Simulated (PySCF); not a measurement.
**Structure from NMR data**

The spectra below were simulated for a compound C8H11FSi.

¹H NMR (600 MHz, computed): δ 4.92 (m, 1H), 4.34 (m, 1H), 3.96 (m, 1H), 2.72 (m, 1H), 2.42 (m, 1H), 2.21 (m, 1H), 2.00 (s, 3H), 1.44 (m, 1H), 1.27 (m, 1H).

¹³C{¹H} NMR (computed): δ 91.8 (CH), 87.7 (C), 82.1 (C), 50.5 (CH), 33.5 (CH), 21.1 (CH2), 13.6 (CH), 5.1 (CH3).

PySCF calculation with PBE0/pcSseg-1 with gauge-including orbitals and geometry: GFN2-xTB; isolated molecule, one conformer, no relativistic terms, equivalent nuclei averaged.

Scale: ¹H (σ = 31.72 ppm), ¹³C (σ = 186.93 ppm) against TMS (reference shieldings calculated alike).

Question: Which of these isomers gave the spectra?
A. C#C[Si@@H]1C[C@@H](C2CC2)[C@@H]1F
B. C#C[Si@](F)(C#CC)C(C)C
C. C#C[Si@@H]1C[C@@H](C2CC2)[C@H]1F
D. C#C[Si@@H]1C[C@H](C2CC2)[C@@H]1F
E. CC#C[C@@H]1[SiH2][C@@H]2C[C@H]1[C@@H]2F
F. CC#C[C@@H]1[SiH2]/C(=C/C)[C@@H]1F

Answer: E. 

- The formula gives 4 degrees of unsaturation (2 rings in the answer).
- 8 carbon signals for 8 carbons: no two carbons are equivalent.
- Carbon types of the structure: 2 × C, 4 × CH, 1 × CH2, 1 × CH3, leaving 2 H on heteroatoms.
- δC 91.8: sp3 CH bonded to F; pulled downfield by the heteroatom.
- δC 87.7, 82.1: alkyne carbon; the triple bond shields along its axis, which puts it between sp3 and sp2 carbons.
- δC 50.5: sp3 CH in a ring; aliphatic region, no heteroatom directly attached.
- δC 21.1: sp3 CH2 in a ring; a saturated carbon with 2 carbon neighbours and no heteroatom attached.
- δH 4.92: hydrogen on an sp3 CH bonded to F; its carbon carries F, an electronegative neighbour.

The others: CC#C[C@@H]1[SiH2]/C(=C/C)[C@@H]1F would give 7 signals for carbon-bound and other non-exchanging H, not 9; C#C[Si@](F)(C#CC)C(C)C would give 5 signals for carbon-bound and other non-exchanging H, not 9; C#C[Si@@H]1C[C@@H](C2CC2)[C@@H]1F would give 11 signals for carbon-bound and other non-exchanging H, not 9; C#C[Si@@H]1C[C@@H](C2CC2)[C@H]1F would give 11 signals for carbon-bound and other non-exchanging H, not 9; C#C[Si@@H]1C[C@H](C2CC2)[C@@H]1F would give 11 signals for carbon-bound and other non-exchanging H, not 9.

Splittings by ¹⁹F in the carbon and heteronuclear signals aren't shown, as no couplings were computed. Shifts are as computed. Against solution values, carbons near 30 ppm lie about +3 ppm off and those near 130 ppm about +5 ppm. Of 1309 compounds with measured shifts, 239 miss one by over three times the rms of a fit or turn the order of signals round; such compounds aren't used in these exercises. No couplings were computed; multiplicities are counted from neighbouring protons, with m where these are inequivalent, close in shift, in a saturated or five-membered ring or joined by F or P, and br s for small geminal =CH2 splittings.

Cost: 6 timed runs behind this (PBE0/pcSseg-1 NMR shielding; inputs of 21 atoms) took 40 s to 1.9 min of wall time each (median 96 s), on one thread of various Arm Neoverse processors. The hosts were shared with other jobs.
